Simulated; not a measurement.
A set of 12 reactions (ligand exchange), with CCSD(T)/CBS values in kJ/mol:

| reaction | ΔE |
| --- | --- |
| `N[SiH2]B(N)O` + CH₃OH → `COB(N)O` + `N[SiH3]` | -135.5 |
| `C[Si](C)(C)P` + `[OH][Sn]([F])([F])[F]` → `C[Si](C)(C)[O][Sn]([F])([F])[F]` + PH₃ | -104.8 |
| `[F][Ti]([F])([I])[I]` + HCl → `[F][Ti]([F])([Cl])[I]` + HI | -3.2 |
| `BN(B)[SiH2]F` + `O[SiH](F)F` → `F[SiH2]O[SiH](F)F` + `BNB` | -81.8 |
| `OB(Cl)[NH][GeH3]` + `OBF` → `FB[O][GeH3]` + `NB(O)Cl` | -28.1 |
| `[SiH3]C[NH][GaH2]` + `OBCF` → `FCB[O][GaH2]` + `NC[SiH3]` | -56.5 |
| `[SiH3]C1(Br)O[SiH2]1` + `C=C[Si](N)(O)F` → `C=C[Si](N)(F)O[SiH3]` + `BrC1O[SiH2]1` | -98.4 |
| `[TeH][SiH]1CC1` + HCl → `Cl[SiH]1CC1` + H₂Te | -23.5 |
| `N[SiH2]B(N)O` + `C=N` → `C=NB(N)O` + `N[SiH3]` | -64.5 |
| `BN(B)[SiH2]F` + CH₃NH₂ → `BNC` + `BN[SiH2]F` | -68.1 |
| `Cl[SiH2]CBr` + `F[SiH](F)S` → `F[SiH](F)S[SiH2]Cl` + `CBr` | -67.6 |
| `CC(F)([SiH3])Cl` + `[SH][AlH][SH]` → `[SiH3][S][AlH][SH]` + `CC(F)Cl` | -84.8 |

Calculated with an electronic-structure code (gas phase, PBE0-D4/def2-TZVP geometries, no zero-point term in ΔE). CBS: MP2 limit from def2 TZ/QZ plus the TZ coupled-cluster correction, frozen cores. This one scheme is used for every species. DFT in def2-TZVPP. B3LYP here is the variant with VWN-RPA as its local correlation; programs differ in this. Elements past krypton have def2 core potentials. For Br, Ga, Ge, I, Sn, Te, Ti outer-core shells are correlated without core-valence functions, which leaves a few kJ/mol of doubt a bond. Scalar relativity is left out up to krypton. One conformer a species, not always the lowest. Close contacts that the SMILES don't draw, and that count in the energies: Ga···F 2.18 Å in `FCB[O][GaH2]`.

(1) Give the mean, mean absolute and largest difference (level minus CCSD(T)/CBS, kJ/mol) for: PBE0-D4, B3LYP-D4, ωB97X-V, ωB97M-V, r2SCAN, PBE0, B3LYP, HF/def2-TZVPP, SCS-MP2/def2-TZVPP, CCSD/def2-TZVPP, CCSD(T)/def2-TZVPP, MP2/def2-QZVPP, SCS-MP2/def2-QZVPP, MP2/CBS(def2). (Estimate.)

The largest T1 diagnostic in the set is 0.023, for `[F][Ti]([F])([Cl])[I]` (customary mark 0.02).

CCSD(T)/CBS is a level of theory with its own doubt, and the functionals carry their triple-zeta basis error, so these figures describe this set and don't rank the functionals.

Answers

(1) The program gave:
| level | mean | mean absolute | largest |
| --- | --- | --- | --- |
| PBE0-D4 | 1.6 | 5.1 | 15.8 |
| B3LYP-D4 | -3.2 | 3.7 | -6.3 |
| ωB97X-V | -2.9 | 3.7 | -11.5 |
| ωB97M-V | -3.3 | 3.8 | -10.4 |
| r2SCAN | -3.0 | 4.3 | -8.7 |
| PBE0 | 0.7 | 5.4 | 17.9 |
| B3LYP | -5.0 | 6.5 | -11.9 |
| HF/def2-TZVPP | -15.3 | 16.6 | -32.6 |
| SCS-MP2/def2-TZVPP | -3.0 | 3.9 | -7.4 |
| CCSD/def2-TZVPP | -3.4 | 4.1 | -8.0 |
| CCSD(T)/def2-TZVPP | -1.0 | 1.8 | -5.2 |
| MP2/def2-QZVPP | -0.1 | 3.1 | 11.6 |
| SCS-MP2/def2-QZVPP | -2.8 | 3.8 | -8.0 |
| MP2/CBS(def2) | 0.6 | 3.8 | 12.3 |

Wall times of runs on species here (2 to 18 atoms): PBE0-D4/def2-TZVPP single point (44 runs), 0.2 to 6 s each on 2 to 4 threads, plus one NVIDIA H100 GPU for 2 of the runs; wB97X-V/def2-TZVPP single point (44 runs), 0.6 to 15 s each on 2 to 4 threads, plus one NVIDIA H100 GPU for 2 of the runs; wB97M-V/def2-TZVPP single point (44 runs), 0.8 to 22 s each on 2 to 4 threads, plus one NVIDIA H100 GPU for 2 of the runs; CCSD(T)/def2-QZVPP single point (9 runs), 0.95 to 87 s each on 2 to 4 threads, plus one NVIDIA H100 GPU for one of the runs; PBE0-D4/def2-TZVP relaxation (44 runs), 0.65 s to 2.5 min each on 2 to 4 threads, plus one NVIDIA H100 GPU for 2 of the runs; PBE0-D4/def2-TZVP vibrational analysis (42 runs), 1.5 s to 4.2 min each on 2 to 4 threads. They ran on various AMD EPYC, Arm Neoverse and Intel Xeon processors (where recorded). Some hosts and some GPUs were shared with other jobs. The program was a development build.
